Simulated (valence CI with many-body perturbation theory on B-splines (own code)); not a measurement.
Results of a calculation; reference values are marked as such.
**Run record, At⁴⁶⁺**

Method: valence CI with perturbative core correlation (CI+MBPT): three valence electrons over a frozen Dirac-Fock core [Kr], a basis of 9 s, 7 p, 3 d, 2 f functions for each j, with the one-electron correlation potential Σ1 (screened to all orders), the two-electron term Σ2, the three-electron term Σ3, Breit, model QED; selected single and double excitations, second order for the rest, scaled by the run's own slope (own B-spline code, finite nucleus).

Command, and the settings that its task file holds:

```sh
python run_cv.py task.json out
```

```
atom At  Z=85  mass_number=210  rms_radius_fm=5.5391
core [Kr]
valence 4d3
avg = 1
basis = S
breit = 1
cap = 10000
capref = 1200
cscale = 1
de = -40.017
dress = 0
eps = 2e-08
extrap = 1
h = 0.27
hh = 1
l2 = 3
lcore = 6
maxit = 60
n2 = 5
natural = 1
nlev = 21
nno = [6, 4, 1, 0, 0]
nroot = 26
nsp = [3, 3, 2, 2, 0]
pt2 = 1
qed = 1
rpa = 1
s1 = 1
s2 = 1
s3 = 1
screen = 1
tol = 2e-05
whole = 1
```

It took 28 s on 1 thread of Arm Neoverse V1, with other jobs on the host.

Log. The first blocks belong to the next ion, which gives the ionisation energy. Fields: 2J, parity (1 odd), roots, reference size, generating configurations, candidates as configurations/state functions, variational space P, stored matrix elements, Davidson steps; e2 is the range of second-order energies in hartree. The first line gives the box (bohr), its intervals, the orbitals and the steps of their self-consistent field. Window is the range of levels sought, series limit the energy at which the first omitted orbital would enter, core excitation an estimate of the first excitation out of the core, left out the lowest levels not solved, and shifts from estimates the range by which levels moved from their first estimate, all in cm⁻¹.

```
rmax 3.2 intervals 57 orbitals 33 references ['4d3', '4d2 4f', '4d 4f2', '4d2 5s', '4f3'] scf 3 t 1.1
2J=4 par=0 roots 2 ref 42 generators 2 cand 162/162 P 161/161 nnz 0 it 0
2J=4 par=0 roots 2 ref 42 generators 5 cand 43/43 P 179/179 nnz 0 it 0
   second order: generators 8 cand 25/25 e2 -0.00000 -0.00000
2J=0 par=0 roots 2 ref 17 generators 4 cand 102/102 P 101/101 nnz 0 it 0
2J=0 par=0 roots 2 ref 17 generators 4 cand 18/18 P 110/110 nnz 0 it 0
   second order: generators 6 cand 9/9 e2 -0.00000 -0.00000
2J=6 par=0 roots 2 ref 32 generators 2 cand 93/93 P 66/66 nnz 0 it 0
2J=6 par=0 roots 2 ref 32 generators 2 cand 59/59 P 74/74 nnz 0 it 0
   second order: generators 6 cand 51/51 e2 -0.00000 -0.00000
reference levels 528, estimated 19, window 817972 1/cm; series limit 11788907, core excitation 1610719
2J=3 par=0 roots 5 ref 57 generators 7 cand 657/1223 P 374/840 nnz 0 it 0
2J=3 par=0 roots 5 ref 57 generators 10 cand 569/1023 P 460/1051 nnz 0 it 0
   second order: generators 10 cand 483/812 e2 -0.00000 -0.00000
2J=5 par=0 roots 5 ref 67 generators 4 cand 514/1035 P 368/901 nnz 0 it 0
2J=5 par=0 roots 5 ref 67 generators 8 cand 637/1315 P 457/1144 nnz 0 it 0
   second order: generators 9 cand 548/1072 e2 -0.00000 -0.00000
2J=7 par=0 roots 3 ref 61 generators 2 cand 248/457 P 300/675 nnz 0 it 0
2J=7 par=0 roots 3 ref 61 generators 6 cand 622/1270 P 375/874 nnz 0 it 0
   second order: generators 7 cand 547/1071 e2 -0.00000 -0.00000
2J=9 par=0 roots 3 ref 50 generators 3 cand 155/230 P 227/468 nnz 0 it 0
2J=9 par=0 roots 3 ref 50 generators 8 cand 498/865 P 270/574 nnz 0 it 0
   second order: generators 9 cand 455/759 e2 -0.00000 -0.00000
2J=1 par=0 roots 2 ref 32 generators 2 cand 226/324 P 305/461 nnz 0 it 0
2J=1 par=0 roots 2 ref 32 generators 6 cand 409/558 P 383/584 nnz 0 it 0
   second order: generators 7 cand 331/435 e2 -0.00000 -0.00000
2J=11 par=0 roots 1 ref 31 generators 1 cand 88/118 P 116/217 nnz 0 it 0
2J=11 par=0 roots 1 ref 31 generators 3 cand 308/480 P 142/279 nnz 0 it 0
   second order: generators 4 cand 282/418 e2 -0.00000 -0.00000
left out: unestimated 2153850, estimated none, shifts from estimates -2 to 0
operators 2.7
```

The Davidson iterations converged.

No measured spectrum was set against this ion. As an estimate, large intervals hold to a few tenths of a per cent, small ones and those within an open d or f shell to about a per cent. Only levels of the ground parity were solved; by the run's estimate the other parity begins above the list, which can be wrong where configurations are misplaced.

* Valence energy: -275.6426 hartree
* Ionisation energy: 2430.5 eV (NIST: 2439 ± 4 eV (theoretical))
* Reference configurations for the orbitals: 4d3, 4d2 4f, 4d 4f2, 4d2 5s, 4f3
* Radial orbitals: 33
* Box radius: 3.177 bohr
* Largest variational space: 1144
* Lowest levels: (4d3/2^3) J=3/2 0, (4d3/2^2 4d5/2) J=5/2 [a] 212390, (4d3/2^2 4d5/2) J=3/2 235710, (4d3/2^2 4d5/2) J=7/2 252670, (4d3/2^2 4d5/2) J=9/2 254440, (4d3/2^2 4d5/2) J=1/2 256550, (4d3/2^2 4d5/2) J=5/2 [b] 342080, (4d3/2 4d5/2^2) J=7/2 [a] 460760, (4d3/2 4d5/2^2) J=9/2 479420, (4d3/2 4d5/2^2) J=3/2 [a] 496440, (4d3/2 4d5/2^2) J=1/2 508170, (4d3/2 4d5/2^2) J=5/2 [a] 513100, (4d3/2 4d5/2^2) J=11/2 517200, (4d3/2 4d5/2^2) J=5/2 [b] 546230 cm⁻¹

Levels are named by their leading jj configuration (3d3/2^4 stands for four electrons in 3d with j = 3/2), which in mixed levels can hold well under half, so a name can repeat and another be missing. Letters in brackets count levels of one name in rising energy.
